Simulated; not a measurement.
Starting geometry of a relaxation: C2H8Ge2 (intended: SMILES C=[CH][GeH2][GeH3]), every atom displaced at random, sigma 0.10 A.

```xyz
12

C     -2.5419    -0.6715    -0.0644
C     -1.0724    -0.6341     0.1910
Ge    -0.0933     0.7683    -0.0453
Ge     2.2684     0.1595     0.0684
H     -3.0567    -1.4944    -0.0021
H     -2.9836     0.4842    -0.2550
H     -0.7103    -1.7500     0.0464
H     -0.1646     1.5788    -1.3357
H     -0.0745     1.8311     1.1879
H      2.5923    -0.8370     1.2184
H      3.2491     1.1918     0.2113
H      2.5876    -0.6269    -1.2208
```
Charge 0, spin multiplicity 1.

Task: Where does a relaxation with PBE0/def2-TZVP, restricted as run take it?

Result: After 24 energy evaluations the energy has fallen by 248.3 kJ/mol and the intended bonds are there. The end point (C1): minimum.

Final geometry:
```xyz
12

C     -2.2827    -0.7038     0.3407
C     -1.2474    -0.5692    -0.4797
Ge     0.0288     0.8892    -0.3605
Ge     2.2335     0.0706     0.2454
H     -2.9743    -1.5380     0.2583
H     -2.4896     0.0129     1.1305
H     -1.0891    -1.3186    -1.2525
H      0.1260     1.6158    -1.7169
H     -0.4759     1.8853     0.7011
H      2.1994    -0.5946     1.6316
H      3.2539     1.2214     0.2806
H      2.7175    -0.9712    -0.7786
```

Bonds are judged by distance (1.2 times the sum of covalent radii, 1.32 for bridging hydrogen, 1.5 where pieces are held stiffly; atoms across a flat four-ring of two O, N, S or halogen bridges, and doubly bridged s-block atoms, are not joined).
